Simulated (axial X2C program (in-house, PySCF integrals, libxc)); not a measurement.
**Excited states of RaSe by EOM-EE-CCSD**

Computed with an in-house all-electron X2C program for linear molecules (integrals from PySCF): two-component X2C with atomic mean-field Coulomb and Gaunt terms, Gaussian nuclei, basis Ra dyall-acv3z, Se dyall-acv3z with contracted cores.

R = 2.745 Å (near the PBE0 minimum at charge 0 of the determinant lowest at the starting distance; the state shown can have its own minimum elsewhere).

Vertical excitation energies from the closed-shell determinant state of RaSe:

| Ω | excitation (eV) | cm⁻¹ | hole of the leading pair | particle of the leading pair | weight of the pair (for Ω = 0 its time-reversed partner can hold as much again) | singles weight |
| --- | --- | --- | --- | --- | --- | --- |
| 2 | 1.422 | 11469 | 76% Se pπ, 16% Ra dπ | 69% Ra sσ, 12% Ra pσ, 7% Se pσ | 0.92 | 0.92 |
| 0⁻ | 1.431 | 11541 | 64% Se pσ, 11% Ra dσ, 8% Ra sσ | 67% Ra sσ, 16% Ra pσ, 8% Se pσ | 0.47 | 0.93 |
| 1 | 1.432 | 11550 | 64% Se pσ, 11% Ra dσ, 9% Se pπ | 67% Ra sσ, 16% Ra pσ, 8% Se pσ | 0.72 | 0.93 |
| 1 | 1.460 | 11775 | 75% Se pπ, 16% Ra dπ | 68% Ra sσ, 13% Ra pσ, 7% Se pσ | 0.68 | 0.92 |
| 0⁺ | 1.619 | 13062 | 71% Se pπ, 13% Ra dπ | 69% Ra sσ, 12% Ra pσ, 7% Se pσ | 0.46 | 0.92 |
| 0⁻ | 1.670 | 13467 | 69% Se pπ, 13% Ra dπ, 8% Se pσ | 68% Ra sσ, 13% Ra pσ, 7% Se pσ | 0.46 | 0.92 |
| 1 | 1.706 | 13760 | 71% Se pπ, 13% Ra dπ | 68% Ra sσ, 13% Ra pσ, 7% Se pσ | 0.90 | 0.92 |
| 0⁺ | 1.934 | 15598 | 66% Se pσ, 11% Ra dσ, 9% Ra sσ | 68% Ra sσ, 10% Ra pσ, 10% Ra dσ | 0.44 | 0.90 |
| 1 | 2.996 | 24160 | 75% Se pπ, 16% Ra dπ | 43% Ra pπ, 36% Ra dπ, 8% Ra dσ | 0.89 | 0.91 |
| 2 | 3.001 | 24204 | 76% Se pπ, 16% Ra dπ | 40% Ra pπ, 31% Ra dπ, 12% Ra dσ | 0.91 | 0.91 |

This point took 2.2 min on 1 thread of Arm Neoverse N1 (shared host).

Reference electrons by ω block (each with its −ω partner): 1/2: 36, 3/2: 18, 5/2: 6, 7/2: 1. 16 electrons of RaSe correlated (inner shells frozen), 88 natural virtual spinors (a truncated set); levels can be off by some tenths of an eV. Roots sought by Ω: (0: 5, 1: 4, 2: 3, 3: 1); rows need 60 % singles weight and stop where some Ω has no more roots. Missing are any skipped roots, higher Ω and states of a further excitation; these come out far too high here and may in truth be low or lowest. T1 of the reference 0.030 (Lee–Taylor). Some roots did not converge and are left out. Number of frozen shells: Ra 5 s, 4 p, 3 d, 1 f; Se 3 s, 2 p, 1 d. Large amplitudes in the reference (orbital relaxation or multireference character) lower the reliability.
